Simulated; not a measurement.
The numbers below are computed, except where a source is named.
The berkelium ion Bk20+, configuration [Xe] 4f14 5d9. Level of theory: non-relativistic Kohn-Sham, PBE, spin-polarised, spherical densities, point nucleus; open shells are filled with parallel spins first (spin-orbit coupling, left out, can overturn this in heavy ions); relativity is left out, which matters for an element this heavy (a radial shooting solver on a logarithmic mesh with Libxc functionals).

Radial electron density D(r) = 4 pi r^2 rho(r):

r (bohr)  D(r) (e/bohr)   spin D(r)
0.001384          12.14  -0.0000178
0.001585          15.32  -0.0000225
0.001831          19.48  -0.0000286
0.002114          24.60  -0.0000361
0.002422          30.42  -0.0000445
0.002797          37.73  -0.0000552
0.003205          45.77  -0.0000669
0.003701          55.48  -0.0000808
0.00424           65.64  -0.0000952
0.004897          77.17   -0.000111
0.00561           88.38   -0.000125
0.006479          99.94   -0.000137
0.007483          110.4   -0.000141
0.008573          118.3   -0.000129
0.009901          123.9  -0.0000824
0.01134           126.2   0.0000263
0.0131            125.4    0.000280
0.01501           122.5    0.000779
0.01733           119.0     0.00185
0.01986           117.5     0.00382
0.02293           120.3     0.00779
0.02649           129.2      0.0152
0.03035           143.0      0.0273
0.03505           160.2      0.0486
0.04015           174.4      0.0798
0.04637           182.1       0.127
0.05312           180.1       0.185
0.06135           170.5       0.255
0.07029           160.7       0.313
0.08118           157.6       0.342
0.09375           164.7       0.312
0.1074            175.2       0.222
0.124             178.2      0.0900
0.1421            166.0     0.00127
0.1641            142.1      0.0358
0.188             123.5       0.224
0.2172            120.7       0.503
0.2488            130.1       0.667
0.2873            135.0       0.570
0.3318            119.8       0.245
0.3802            90.24     0.00145
0.4391            60.10       0.148
0.503             44.94       0.736
0.5809            41.38        1.52
0.6656            39.73        1.97
0.7686            32.32        1.85
0.8806            21.15        1.33
1.017             10.31       0.701
1.175             3.736       0.272
1.346             1.069      0.0828
1.554            0.2007      0.0165
1.78            0.02848     0.00245
2.056          0.002302    0.000204
2.356         0.0001324   0.0000119

D(r) has 4 maxima, at r = 0.0117, 0.0483, 0.119, 0.281 bohr, and minima at 0.0197, 0.0786, 0.207 bohr, inside which lie 1.89, 11.40, 31.06 electrons.

The run behind this took 0.25 s of wall time on one thread (processor not recorded).
